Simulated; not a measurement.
Values are calculated unless marked as measured or tabulated.
Fractional charge and spin in the 6s shell of plutonium: the spin-up occupation runs from 0 to 1 and the spin-down occupation from 0 to 1; the fullest corner is Pu2+, [Xe] 4f14 5d10 5f(up 3, down 3) 6p6 6s(up 1, down 1). Code: a radial shooting solver on a logarithmic mesh with Libxc functionals. Model: scalar-relativistic Kohn-Sham, PBE, spin-polarised, spherical densities, point nucleus. Energy (eV) minus the two flat planes that join the four corners (they meet along the diagonal where the two added fractions sum to one electron); zero is where a piecewise linear energy would lie.

\begin{tabular}{lrrrrr}
down \ up & 0 & 0.25 & 0.5 & 0.75 & 1 \\ \hline
0 & 0.000 & -1.256 & -1.668 & -1.246 & 0.000 \\
0.25 & -1.256 & -1.616 & -1.142 & 0.154 & -1.174 \\
0.5 & -1.668 & -1.142 & 0.205 & -1.073 & -1.555 \\
0.75 & -1.246 & 0.154 & -1.073 & -1.505 & -1.158 \\
1 & 0.000 & -1.174 & -1.555 & -1.158 & 0.000 \\
\end{tabular}

Corners above the fullest one (they belong to Pu3+ and the next ion): (up 1, down 0) 68.475 eV, (up 0, down 1) 68.475 eV, (up 0, down 0) 150.68 eV. With half an added electron in each spin the energy lies 0.205 eV from the planes, and with half an added electron in spin up alone -1.668 eV. The planes are only a guide here: the flat-plane condition holds for ground states with one frontier orbital, while this shell lies below other occupied shells, so the corners above the fullest one are inner-hole states and not the ground states of those ions.

Timing: 15 timed runs behind this needed 0.31 to 0.33 s of wall time each (median 0.32 s), on one thread (processor not recorded).
